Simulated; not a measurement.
Reactions of `B[TeH]`.

Calculated with an electronic-structure code (gas phase, PBE0-D4/def2-TZVP geometries, no zero-point term in ΔE). CBS: MP2 limit from def2 TZ/QZ plus the TZ coupled-cluster correction, frozen cores. This one scheme is used for every species. Elements past krypton have def2 core potentials. For I, Te outer-core shells are correlated without core-valence functions, which leaves a few kJ/mol of doubt a bond. Each species was taken in one conformer, which may not be the lowest.

(1) Order these by ΔE at CCSD(T)/CBS, lowest first. (Estimate.)
A. `B[TeH]` + `CSC(O)O` → `CSB[TeH]` + `OCO`
B. `B[TeH]` + `NC=O` → `O=CB[TeH]` + NH₃
C. `B[TeH]` + `C=C(Cl)[SiH2][SiH3]` → `C=C(Cl)[TeH]` + `B[SiH2][SiH3]`
D. `B[TeH]` + `NC[SiH](Cl)I` → `NCB[TeH]` + `Cl[SiH2]I`
E. `B[TeH]` + `O[SiH]1[SiH2]S1` → `OB[TeH]` + `[SiH2]1[SiH2]S1`
F. `B[TeH]` + H₂ → H₂Te + BH₃
G. `B[TeH]` + `CCCCl` → `BCCCCl` + H₂Te
H. `B[TeH]` + `C=C=O` → `O=C=C[TeH]` + BH₃

Largest T1 diagnostic: 0.017, for `O=CB[TeH]`.

Results:

(1) A (-28.6 kcal/mol), E (-4.6 kcal/mol), D (+0.6 kcal/mol), B (+9.4 kcal/mol), F (+16.4 kcal/mol), G (+19.6 kcal/mol), H (+25.7 kcal/mol), C (+32.2 kcal/mol).

Wall times of runs on species here (2 to 13 atoms): PBE0-D4/def2-TZVP relaxation (23 runs), 0.15 s to 5.3 min each; PBE0-D4/def2-TZVP vibrational analysis (18 runs), 0.15 s to 3.3 min each. They ran on 2 to 4 threads of various AMD EPYC, Arm Neoverse and Intel Xeon processors (where recorded). Some hosts were shared, and the program was a development build.
